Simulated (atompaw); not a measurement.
**Pseudopotential generation for Mo (Z = 42): PAW (atompaw), PBE, scalar-relativistic.**

molybdenum (Mo), PAW, made with atompaw 4.2.0.5 (PBE, scalar-relativistic). Core [Ar] 3d10 4s2, reference 4p6 4d5.5 5s0.5 5p0. Waves: 5s (bound): rc 3.00 bohr; 5s channel at 0.85 Ry: rc 3.00 bohr; 4p (bound): rc 1.85 bohr; 5p (bound, empty): rc 1.90 bohr; 4d (bound): rc 2.45 bohr; 4d channel at 0.15 Ry: rc 2.45 bohr. Local part: troulliermartins scheme with l = 3 at -0.5 Ry, radius 2.45 bohr. Core correction: smooth core density matched at 2.00 bohr. Augmentation charge: sinc compensation charge, radius 2.50 bohr; PAW radius 3.00 bohr; waves and projectors: modrrkj vanderbiltortho.

All-electron outer shells of the reference configuration (PBE, scalar-relativistic, ld1.x):

```csv
shell,level (eV),outermost node (bohr),outermost maximum (bohr)
3d,-219.76,–,0.32
4s,-63.19,0.51,0.99
4p,-37.39,0.52,1.08
5s,-3.74,1.35,3.00
4d,-2.97,0.53,1.40
5p,-0.88,1.55,4.32
```

Problem. Is a potential produced?

Solution. No. atompaw 4.2.0.5 stopped with "atompaw: The overlap operator has at least one negative eigenvalue!": the overlap operator built from these waves and projectors is not positive definite.

The atompaw run behind this lasted 7 s of wall time on one thread (processor not recorded). The command was `atompaw < Mo.input > Mo.log`.
